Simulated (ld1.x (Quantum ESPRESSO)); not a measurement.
# Scattering properties, ultrasoft potential for palladium (Pd)

| Quantity | Value |
| --- | --- |
| Element | Pd (Z = 46) |
| Generator | ld1.x (Quantum ESPRESSO) 7.5 |
| Type | ultrasoft |
| Functional | LDA (PZ) |
| Relativity | fully relativistic |
| Frozen core | [Ar] 3d10 4s2 |
| Valence charge | 16 |
| Reference configuration | 4p6 4d8 5s0 5p0 (charge +2) |
| Partial waves | 5s (bound, empty): rcut 1.85, rcutus 2.10 bohr; 5s channel at 0.15 Ry: rcut 1.85, rcutus 2.10 bohr; 4p (bound): rcut 1.35, rcutus 1.60 bohr; 5p (bound, empty): rcut 1.35, rcutus 1.60 bohr; 4d (bound): rcut 1.80, rcutus 2.10 bohr; 4d channel at -0.8 Ry: rcut 1.80, rcutus 2.10 bohr |
| Local potential | all-electron potential smoothed inside 1.75 bohr (lloc = -1) |
| Core correction | a·sin(br)/r model core inside 1.30 bohr |
| Augmentation charge | PSQ, inside the norm-conserving radii |

Open shells are filled in proportion to 2j + 1 (rel_dist='average').

The phase is arctan(r·u′/u) with u = r·R(r), unwrapped; energies in Ry, scanned from -8 to 5 Ry. A pole is an energy at which the radial function vanishes at the test radius. The pseudo phase is shifted by a multiple of π to meet the all-electron one at the reference energy, and phase errors are pseudo minus all-electron; the curves can meet again beyond the range given. Levels narrower than the energy grid can be missing from the lists of poles. n/a: not evaluated, since a narrow level or a reset projector energy made the automatic matching unsafe.

Question: For each channel, where are the poles, and over which energies does the pseudopotential scatter like the atom?

Answer:

```csv
channel,radius (bohr),reference energy (Ry),"poles, all-electron","poles, pseudo",unbroken range about the reference energy with phases within 0.05 rad,phase error 1 Ry above the reference energy (rad)
s,2.29,-1.51,1.99,1.99,n/a,n/a
p1/2,2.29,-1.07,"-5.75, 3.35","-5.75, 3.18",the whole range,-0.003
p3/2,2.29,-1.03,"-5.39, 3.62","-5.39, 3.42",the whole range,-0.003
d3/2,2.29,-2.05,-1.62,"-1.62, 4.54",below 1.1,-0.000
d5/2,2.29,-2.01,-1.56,"-1.56, 4.69",below 1.2,-0.000
```

Note: ghost state, extra bound levels that the all-electron valence spectrum of the same l lacks: s at -56.1 eV. A true bound ghost makes a file unfit for plane-wave use.

Phases in the d5/2 channel:

```
E (Ry)  all-electron  pseudo
 -8.00         1.401   1.399
 -7.52         1.394   1.393
 -7.04         1.386   1.385
 -6.56         1.377   1.376
 -6.08         1.367   1.366
 -5.60         1.354   1.353
 -5.12         1.339   1.338
 -4.64         1.319   1.318
 -4.16         1.292   1.291
 -3.68         1.252   1.251
 -3.20         1.180   1.179
 -2.72         0.996   0.994
 -2.24        -0.203  -0.204
 -1.76        -1.461  -1.461
 -1.28        -1.663  -1.663
 -0.80        -1.758  -1.758
 -0.32        -1.836  -1.836
  0.16        -1.924  -1.925
  0.64        -2.049  -2.057
  1.12        -2.269  -2.306
  1.60        -2.733  -2.884
  2.08        -3.514  -3.765
  2.56        -4.067  -4.242
  3.04        -4.324  -4.450
  3.52        -4.458  -4.563
  4.00        -4.539  -4.636
  4.48        -4.595  -4.691
  4.96        -4.635  -4.738
```

Time and hardware: the calculation behind this took 2.6 s on one thread (processor not recorded).
